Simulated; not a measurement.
Gas-phase electronic energies from the program, PBE0-D4/def2-TZVP geometries. CCSD(T)/CBS is the MP2 limit (def2-TZVPP, def2-QZVPP) plus CCSD(T) − MP2 in def2-TZVPP, frozen cores. Functionals use def2-TZVPP. B3LYP here is the variant with VWN-RPA as its local correlation; programs differ in this. One conformer a species, not always the lowest.

Consider the redistribution: `CN(C)[Si]N` + `O[C@@H](F)[Si@H](O)F` → `CN(C)[Si]O` + `N[C@@H](F)[Si@@H](O)F`.

`CN(C)[Si]N`:

Cartesian coordinates in Å:
```
C 0.166 0.874 -0.814
N 0.051 0.096 0.392
C 0.497 0.821 1.560
Si -0.499 -1.523 0.622
N -0.814 -2.048 -0.983
H 1.215 1.070 -1.072
H -0.302 0.372 -1.661
H -0.330 1.846 -0.698
H 0.385 0.198 2.451
H 1.554 1.107 1.477
H -0.087 1.739 1.708
H -0.655 -1.576 -1.860
H -1.182 -2.975 -1.122
```

`O[C@@H](F)[Si@H](O)F`:

Z-matrix (Å, degrees):
```
C
F 1 1.394
Si 1 1.902 2 108.8
O 1 1.383 2 110.3 3 122.4
H 1 1.094 2 106.6 3 -122.8
O 3 1.626 1 111.0 2 -163.6
F 3 1.603 1 102.6 2 78.0
H 3 1.472 1 115.7 2 -40.8
H 4 0.965 1 108.9 2 -71.7
H 6 0.959 3 119.1 1 -46.7
```

`CN(C)[Si]O`:

```xyz
12

C     0.904   -0.523   -0.414
N    -0.249    0.141    0.136
C    -0.507   -0.241    1.507
Si   -1.328    1.283   -0.582
O    -0.762    1.482   -2.124
H     1.096   -0.215   -1.444
H     0.774   -1.613   -0.415
H     1.807   -0.298    0.168
H    -0.693   -1.319    1.594
H    -1.388    0.287    1.881
H     0.341    0.008    2.157
H     0.004    1.010   -2.462
```

`N[C@@H](F)[Si@@H](O)F`:

Cartesian coordinates in Å:
```
N 0.587 -1.498 -0.244
C -0.587 -0.774 -0.020
F -1.126 -0.953 1.293
Si -0.302 1.082 -0.209
O 1.176 1.351 0.427
F -0.328 1.455 -1.760
H 1.376 -1.179 0.300
H 0.479 -2.500 -0.185
H -1.373 -1.132 -0.693
H -1.345 1.905 0.439
H 1.443 2.243 0.651
```

**Question.** Is it downhill or uphill in electronic energy at CCSD(T)/CBS, and by how much? (Best estimate.)

**Answer.** Computed: Downhill: ΔE = -0.60 eV.

**Question.** What do these levels give: PBE0-D4, B3LYP-D4, ωB97X-V, PBE0, B3LYP, HF/def2-TZVPP? (Best estimate.)

**Answer.** The program gave: PBE0-D4 -0.58, B3LYP-D4 -0.61, ωB97X-V -0.59, PBE0 -0.58, B3LYP -0.62, HF/def2-TZVPP -0.59 eV.

Largest T1 diagnostic among the species: 0.013.

Wall-clock times of runs on species here (10 to 13 atoms): PBE0-D4/def2-TZVPP single point (4 runs), 1.6 to 4 s each; B3LYP-D4/def2-TZVPP single point (4 runs), 2.4 to 6 s each; wB97X-V/def2-TZVPP single point (4 runs), 3.5 to 10 s each; PBE0-D4/def2-TZVP relaxation (4 runs), 13 to 45 s each; PBE0-D4/def2-TZVP vibrational analysis (3 runs), 86 s to 3.4 min each; CCSD(T)/def2-TZVPP single point (4 runs), 42 s to 4.9 min each. They ran on 4 threads of Arm Neoverse V1 or Intel Xeon 6975P-C (where recorded). Some hosts were shared with other jobs. The program was a development build.
